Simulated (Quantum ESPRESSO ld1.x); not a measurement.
Values are calculated unless marked as measured or tabulated.
Problem. Fm, configuration [Rn] 5f12 7s2. Code: ld1.x of Quantum ESPRESSO 7.5. Model: non-relativistic Kohn-Sham, PBEsol, spin-unpolarised, spherical densities, point nucleus; relativity is left out, which matters for an element this heavy. Some entries of the table are withheld. Estimate them.

| orbital | occ. | eigenvalue (hartree) | <r^2> (bohr^2) |
|---|---|---|---|
| 1s | 2 | -4388.6619 | 0.0003051 |
| 2s | 2 | (1) | 0.004655 |
| 2p | 6 | -751.0397 | (2) |
| 3s | 2 | -200.1957 | 0.02769 |
| 3p | 6 | -188.7438 | 0.02515 |
| 3d | 10 | -167.3237 | 0.01887 |
| 4s | 2 | -52.4682 | 0.1209 |
| 4p | 6 | -47.0205 | 0.1202 |
| 4d | 10 | -36.8131 | 0.1168 |
| 4f | 14 | -22.5347 | 0.1044 |
| 5s | 2 | -11.3416 | 0.4894 |
| 5p | 6 | -9.1183 | 0.5266 |
| 5d | 10 | -5.1678 | 0.6338 |
| 6s | 2 | -1.4438 | 2.592 |
| 6p | 6 | -0.8484 | 3.379 |
| 5f | 12 | -0.5158 | (3) |
| 7s | 2 | -0.1232 | 23.97 |

Solution. 
(1) 2s eigenvalue (hartree): -773.9895
(2) 2p <r^2> (bohr^2): 0.003410
(3) 5f <r^2> (bohr^2): 1.275

Cost: the calculation behind this took 1.8 s (wall time) on one thread of Intel Xeon at 2.6 GHz. The host was shared with other jobs, which can slow a run.
